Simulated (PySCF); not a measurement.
**Spectroscopy problems**

Level of theory: PBE0/pcSseg-1 with gauge-including orbitals, GFN2-xTB geometry, in PySCF 2.14 (averaged over atoms made equivalent by symmetry, fast rotation or ring inversion, a single conformation, isolated molecule, relativity neglected).

Scale: ¹H (σ = 31.72 ppm), ¹³C (σ = 186.93 ppm) vs TMS (reference shieldings calculated alike). Where no couplings were computed, multiplicities follow the n + 1 count of equivalent neighbours, and m marks all less simple cases (inequivalent or close neighbours, rings, F or P nearby). Shifts are as computed. Against solution values, carbons near 30 ppm lie about +3 ppm off and those near 130 ppm about +5 ppm (rms about the fit 2.1 ppm; single classes can miss by 10 ppm). Of 1328 compounds with measured shifts, 309 miss one by over three times the rms of a fit or turn the order of signals round; such compounds aren't used in these exercises. Signals without a measured value on file couldn't be tested in this way; 1H shifts scatter by 0.2 ppm about their fit, and single ones miss by 0.5 ppm. OH and NH positions are gas-phase values without hydrogen bonding to other molecules.

Question: C6H8O. ¹H NMR (500 MHz, computed): δ 7.02 (m, 1H), 5.95 (m, 1H), 5.84 (m, 1H), 5.17 (s, 2H), 1.08 (s, 2H), 0.71 (br s, 1H). ¹³C{¹H} NMR (computed): δ 130.9 (CH2), 130.6 (CH), 125.9 (C), 114.6 (C), 62.6 (CH2), 7.9 (CH2). Identify the compound.

Answer: SMILES C=CC1=C(CO)C1. The formula gives 3 degrees of unsaturation (1 ring in the answer). 6 carbon signals for 6 carbons: no two carbons are equivalent. Carbon types of the structure: 2 × C, 1 × CH, 3 × CH2, leaving 1 H on heteroatoms. δC 130.9: terminal =CH2 carbon; as expected for a trigonal carbon in a double bond. δC 130.6: alkene CH; as expected for a trigonal carbon in a double bond. δC 125.9, 114.6: fully substituted alkene carbon; as expected for a trigonal carbon in a double bond. δC 62.6: allylic sp3 CH2 bonded to O; pulled downfield by the heteroatom.

The data come from this structure; uniqueness wasn't tested.

Question: C6H8O. ¹H NMR (400 MHz, computed): δ 7.60 (m, 1H), 6.76 (m, 1H), 6.20 (d, 1H), 6.13 (m, 1H), 6.01 (m, 1H), 2.22 (s, 3H). ¹³C{¹H} NMR (computed): δ 199.3 (C), 151.1 (CH), 144.2 (CH), 137.1 (CH2), 132.9 (CH), 34.0 (CH3). Identify the compound.

Answer: `O=C(/C=C/C=C)C`. The formula gives 3 degrees of unsaturation (no ring in the answer). 6 carbon signals for 6 carbons: no two carbons are equivalent. Carbon types of the structure: 1 × C, 3 × CH, 1 × CH2, 1 × CH3, which accounts for all hydrogens. δC 199.3: ketone carbonyl carbon; low-lying n→π* states of the double bond to the heteroatom give a large paramagnetic term (-259 ppm). δC 151.1: β carbon of a C=C–C=O unit; conjugation with the carbonyl draws π density from the β position. δC 144.2: alkene CH; as expected for a trigonal carbon in a double bond. δC 132.9: α carbon of a C=C–C=O unit; the olefinic region.

This is the structure that produced the data.

Run times: of two timed runs behind this (PBE0/pcSseg-1 NMR shielding; inputs of 15 atoms), the shorter took 18 s of wall time and the longer 26 s, on one thread of Arm Neoverse N1 (where recorded). Some hosts were shared with other jobs, which can slow a run.
